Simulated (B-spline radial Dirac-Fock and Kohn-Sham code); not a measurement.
**Magnetic form factor of the 5d shell of Po⁸⁺**

System: polonium as Po⁸⁺, [Xe] 4f14 5d8.

Input file task.json (cfg lists n, l and occupation; rrms is the nuclear radius in fm):

```json
{"items": [{
  "Z": 84,
  "q": 8,
  "cfg": [[1, 0, 2], [2, 0, 2], [2, 1, 6], [3, 0, 2], [3, 1, 6], [3, 2, 10], [4, 0, 2], [4, 1, 6], [4, 2, 10], [4, 3, 14], [5, 0, 2], [5, 1, 6], [5, 2, 8]],
  "A": 209,
  "rrms": 5.5628,
  "do": ["scatter"],
  "s": [0.0, 0.05, 0.1, 0.15, 0.2, 0.25, 0.3, 0.35, 0.4, 0.45, 0.5, 0.6, 0.7, 0.8, 0.9, 1.0, 1.1, 1.2, 1.4, 1.6, 1.8, 2.0, 2.5, 3.0, 3.5, 4.0, 5.0, 6.0],
  "pz": [0, 0.1, 0.14, 0.21, 0.3, 0.42, 0.61, 0.87, 1.3, 1.8, 2.6, 3.7, 5.3, 7.6, 11.0, 16.0, 22.0, 32.0, 46.0, 66.0, 95.0],
  "hv_scatter": [1000, 5000, 8047.8, 17479.3, 20000, 30000, 100000, 500000]
}]}
```

Run with: `python xray_run.py task.json out`

These are calculated numbers from a radial B-spline solver; the model is relativistic Hartree-Fock (Dirac-Fock) wave functions, averaged over the configuration. ⟨j_K⟩ is the integral of the 5d radial density with the spherical Bessel function j_K(4πsr), s = sin θ/λ.

| s (Å⁻¹) | ⟨j0⟩ | ⟨j2⟩ | ⟨j4⟩ |
| --- | --- | --- | --- |
| 0 | 1.0000 | 0.0000 | 0.0000 |
| 0.05 | 0.9757 | 0.0097 | 0.0000 |
| 0.1 | 0.9060 | 0.0369 | 0.0005 |
| 0.15 | 0.7996 | 0.0768 | 0.0025 |
| 0.2 | 0.6689 | 0.1225 | 0.0070 |
| 0.25 | 0.5281 | 0.1668 | 0.0152 |
| 0.3 | 0.3901 | 0.2034 | 0.0273 |
| 0.35 | 0.2654 | 0.2280 | 0.0428 |
| 0.4 | 0.1609 | 0.2386 | 0.0605 |
| 0.45 | 0.0796 | 0.2357 | 0.0787 |
| 0.5 | 0.0218 | 0.2211 | 0.0957 |
| 0.6 | -0.0343 | 0.1690 | 0.1204 |
| 0.7 | -0.0370 | 0.1074 | 0.1280 |
| 0.8 | -0.0159 | 0.0543 | 0.1192 |
| 0.9 | 0.0086 | 0.0175 | 0.0993 |
| 1 | 0.0267 | -0.0026 | 0.0747 |
| 1.1 | 0.0357 | -0.0097 | 0.0506 |
| 1.2 | 0.0370 | -0.0084 | 0.0302 |
| 1.4 | 0.0261 | 0.0038 | 0.0047 |
| 1.6 | 0.0116 | 0.0145 | -0.0032 |

Radial moments of the shell: ⟨r²⟩ = 1.332, ⟨r⁴⟩ = 2.652, ⟨r⁶⟩ = 7.411 in powers of bohr.
